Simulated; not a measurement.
All-electron atom: the actinium ion Ac4+ in [Hg] 6p5.

Calculated with a radial shooting solver on a logarithmic mesh with Libxc functionals: Dirac Kohn-Sham, PBE, spin-unpolarised, spherical densities, point nucleus; open shells fill j = l - 1/2 first.

Energy parts (hartree):
| part | energy |
|---|---|
| total | -25783.1685 |
| kinetic | 31100.6147 |
| electron-nucleus | -66010.9701 |
| Hartree | 9576.7006 |
| exchange-correlation | -449.5138 |

Orbitals (lengths in bohr, moments of r in powers of bohr; r(90%) holds 90 % of the orbital's charge):
| orbital | occ. | eigenvalue (hartree) | r(90%) | <r^4> |
|---|---|---|---|---|
| 1s1/2 | 2 | -3929.473 | 0.0264 | 2.327e-07 |
| 2s1/2 | 2 | -725.6574 | 0.0938 | 0.00003214 |
| 2p1/2 | 2 | -698.8460 | 0.0815 | 0.00001858 |
| 2p3/2 | 4 | -579.3575 | 0.0945 | 0.00003335 |
| 3s1/2 | 2 | -181.8767 | 0.228 | 0.001147 |
| 3p1/2 | 2 | -169.7419 | 0.220 | 0.0009798 |
| 3p3/2 | 4 | -142.4560 | 0.244 | 0.001502 |
| 3d3/2 | 4 | -123.0774 | 0.219 | 0.0009602 |
| 3d5/2 | 6 | -117.4516 | 0.226 | 0.001087 |
| 4s1/2 | 2 | -46.14810 | 0.484 | 0.02377 |
| 4p1/2 | 2 | -40.74541 | 0.488 | 0.02447 |
| 4p3/2 | 4 | -33.75560 | 0.538 | 0.03629 |
| 4d3/2 | 4 | -25.10275 | 0.550 | 0.03907 |
| 4d5/2 | 6 | -23.80765 | 0.566 | 0.04367 |
| 4f5/2 | 6 | -12.47009 | 0.586 | 0.05053 |
| 4f7/2 | 8 | -12.14387 | 0.595 | 0.05341 |
| 5s1/2 | 2 | -10.89213 | 1.01 | 0.4587 |
| 5p1/2 | 2 | -8.86104 | 1.07 | 0.5654 |
| 5p3/2 | 4 | -7.29164 | 1.18 | 0.8481 |
| 5d3/2 | 4 | -4.33559 | 1.38 | 1.551 |
| 5d5/2 | 6 | -4.10762 | 1.42 | 1.753 |
| 6s1/2 | 2 | -2.70932 | 2.22 | 10.63 |
| 6p1/2 | 2 | -2.12423 | 2.48 | 16.36 |
| 6p3/2 | 3 | -1.84789 | 2.74 | 24.47 |

The highest occupied level is 6p3/2 at -50.284 eV. The density falls to 0.001 e/bohr^3 at r = 3.53 bohr. Summed over all electrons, <r^2> = 46.29 bohr^2, which gives a Langevin (diamagnetic) susceptibility term of -36.7 x 10^-6 cm^3/mol. For comparison, the ionisation energy in NIST's Atomic Spectra Database is 55 eV (theoretical). In exact Kohn-Sham theory the highest level is minus the ionisation energy, but local and semilocal functionals leave it too shallow, through self-interaction and a potential that decays too fast; potentials with the right tail come closer.

Beside tabulated values, note that spin-unpolarised runs miss the spin-polarisation part of the exchange energy of open shells.

Run time: the run behind this took 0.24 s on one thread (processor not recorded).
